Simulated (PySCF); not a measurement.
C2H5ClF2Si, SMILES CC[Si](F)(F)Cl. Heavy atoms are numbered as in [CH3:1][CH2:2][Si:3]([F:4])([F:5])[Cl:6]. Hydrogens are named by the atom that carries them.

Coordinates come from a r2SCAN-D4/def2-SVP optimisation. Other conformers were not sampled.

The numbers are results of B3LYP/def2-TZVP run with PySCF, not measurements.

ESP charges are fitted to the potential on shells at 1.4 to 2.0 van der Waals radii. Atomic charges (e), one atom of each kind:

```
atom        IAO  Löwdin  Mulliken  ESP fit  meta-Löwdin
--------  -----  ------  --------  -------  -----------
C1 (CH3)  -0.40   -0.32         …    -0.29        -0.31
C2 (CH2)  -0.59   -0.39     -0.29    -0.13        -0.48
Si3        1.61   -0.26      0.88     0.59         1.45
F4        -0.53    0.02     -0.31    -0.23        -0.49
Cl6       -0.31    0.26         …    -0.14        -0.29
H on C1    0.14    0.12         …     0.08         0.11
H on C2    0.16    0.15      0.12     0.07         0.13
```

Question: What belongs in the gaps? (Estimate from the structure and the level; the computed values follow.)

Answer: 
- C1 (CH3), Mulliken: -0.36
- Cl6, Mulliken: -0.23
- H on C1, Mulliken: 0.12

Computed Mayer and Wiberg (Löwdin basis) orders of the bonds:
```json
[
 {"bond": "C1–C2", "Mayer": "0.95", "Wiberg": "1.30"},
 {"bond": "C2–Si3", "Mayer": "1.02", "Wiberg": "1.13"},
 {"bond": "Si3–F4", "Mayer": "1.10", "Wiberg": "1.70"},
 {"bond": "Si3–F5", "Mayer": "1.11", "Wiberg": "1.70"},
 {"bond": "Si3–Cl6", "Mayer": "1.17", "Wiberg": "1.82"}
]
```
